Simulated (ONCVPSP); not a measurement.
Building the ONCV potential for Cr (Z = 24) (PBE, scalar-relativistic).

The input file (ONCVPSP 4.0.1):

```
# ATOM AND REFERENCE CONFIGURATION
# atsym  z   nc   nv     iexc    psfile
  Cr 24.00    3    3        4      upf
#
#   n    l    f
    1    0    2.00
    2    0    2.00
    2    1    6.00
    3    0    2.00
    3    1    6.00
    3    2    4.00
#
# PSEUDOPOTENTIAL AND OPTIMIZATION
# lmax
    2
#
#   l,   rc,      ep,       ncon, nbas, qcut
    0    0.90    0.00    3    6    6.20
    1    1.35    0.00    3    6   10.70
    2    1.05    0.00    4    8    9.20
#
# LOCAL POTENTIAL
# lloc, lpopt,  rc(5),   dvloc0
    4    5    0.70    1.00
#
# VANDERBILT-KLEINMAN-BYLANDER PROJECTORs
# l, nproj, debl
    0    2    1.30
    1    1    1.90
    2    2    3.40
#
# MODEL CORE CHARGE
# icmod, fcfact, rcfact
    0    0.00    0.00
#
# LOG DERIVATIVE ANALYSIS
# epsh1, epsh2, depsh
   -5.00    5.00    0.04
#
# OUTPUT GRID
# rlmax, drl
    6.00    0.01
#
# TEST CONFIGURATIONS
# ncnf
    4
# nvcnf
#   n    l    f
    4
    3    0    2.00
    3    1    6.00
    3    2    5.00
    4    0    1.00
#
    3
    3    0    2.00
    3    1    6.00
    3    2    5.00
#
    3
    3    0    2.00
    3    1    6.00
    3    2    3.00
#
    3
    3    0    2.00
    3    1    6.00
    3    2    6.00
#
```

Command:

```bash
oncvpsp.x < Cr.dat > Cr.out
```

The program printed (shortened: citation, most of the input echo, consistency checks and plot data are left out):

```
[... start of the log left out ...]
      PS_ref= -8.56173047D+01  PS_tst= -8.64608509D+01  dif= -8.44D-01
      PSP excitation error=  2.74D-07

Test configuration 2

   n   l     f        eae           eps        diff
   1   0  2.0000 -216.38041077
   2   0  2.0000  -24.76630002
   2   1  6.0000  -20.85527375
   3   0  2.0000   -2.97610283   -2.97549255    6.10D-04
   3   1  6.0000   -1.92842173   -1.92801433    4.07D-04
   3   2  5.0000   -0.36288425   -0.36295029   -6.60D-05

    Total energies and differences
      AE_ref= -1.04968441D+03  AE_tst= -1.05027432D+03  dif= -5.90D-01
      PS_ref= -8.56173047D+01  PS_tst= -8.62073012D+01  dif= -5.90D-01
      PSP excitation error=  8.19D-05

Test configuration 3

   n   l     f        eae           eps        diff
   1   0  2.0000 -217.57762965
   2   0  2.0000  -26.00505416
   2   1  6.0000  -22.09024981
   3   0  2.0000   -4.14211446   -4.14157885    5.36D-04
   3   1  6.0000   -3.07745936   -3.07729814    1.61D-04
   3   2  3.0000   -1.43765254   -1.43592071    1.73D-03

    Total energies and differences
      AE_ref= -1.04968441D+03  AE_tst= -1.04855443D+03  dif=  1.13D+00
      PS_ref= -8.56173047D+01  PS_tst= -8.44879811D+01  dif=  1.13D+00
      PSP excitation error=  6.56D-04

Test configuration 4

sratom123: lschfb convergence ERROR n,l,iter=   3   2   4
```

The run stopped because the all-electron bound-state solver failed for one shell.

The run took about 1.9 s on one core of a shared server CPU.
